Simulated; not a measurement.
Gas-phase electronic energies from the program, PBE0-D4/def2-TZVP geometries. CBS: MP2 limit from def2 TZ/QZ plus the TZ coupled-cluster correction, frozen cores. This one scheme is used for every species. Functionals use def2-TZVPP. B3LYP here is the variant with VWN-RPA as its local correlation; programs differ in this. For Se outer-core shells are correlated without core-valence functions, which leaves a few kJ/mol of doubt a bond. Scalar relativity is left out up to krypton. Each species was taken in one conformer, which may not be the lowest.

Consider the substitution at a C–Se bond: `NC([SiH3])[SeH]` + H–F → `NC(F)[SiH3]` + H₂Se.

```tsv
species	B3LYP energy (Eh)
`NC([SiH3])[SeH]`	-2788.20505
H–F	-100.49272
`NC(F)[SiH3]`	-485.91283
H₂Se	-2402.79026
```

Work out ΔE.

ΔE = (-485.91283) + (-2402.79026) − (-2788.20505) − (-100.49272) = -0.00532 Eh = -14.0 kJ/mol. CCSD(T)/CBS gives +17.0 kJ/mol.

Largest T1 diagnostic among the species: 0.012.

From PBE to PBE0 (25 % exact exchange), in def2-TZVPP and without D4, ΔE moves by +3.5 kJ/mol. The D4 term adds +13.0 kJ/mol with B3LYP and +6.9 kJ/mol with PBE0; it sums over pairs of atoms, weighted by their polarisabilities, and B3LYP, whose exchange is more repulsive, gets the larger term. In def2-TZVPP, CCSD(T) changes the Hartree–Fock value by +32.2 kJ/mol (the triples alone add +4.2 kJ/mol) and MP2 changes it by +46.2 kJ/mol.

Wall times of runs on species here (2 to 11 atoms): PBE0-D4/def2-TZVPP single point (4 runs), 0.15 to 4.2 s each; CCSD(T)/def2-TZVPP single point (4 runs), 0.25 s to 3 min each. They ran on 2 to 4 threads of AMD EPYC 7R13 or Arm Neoverse V1 (where recorded). Some hosts were shared, so the times are rough. The program was a development build.
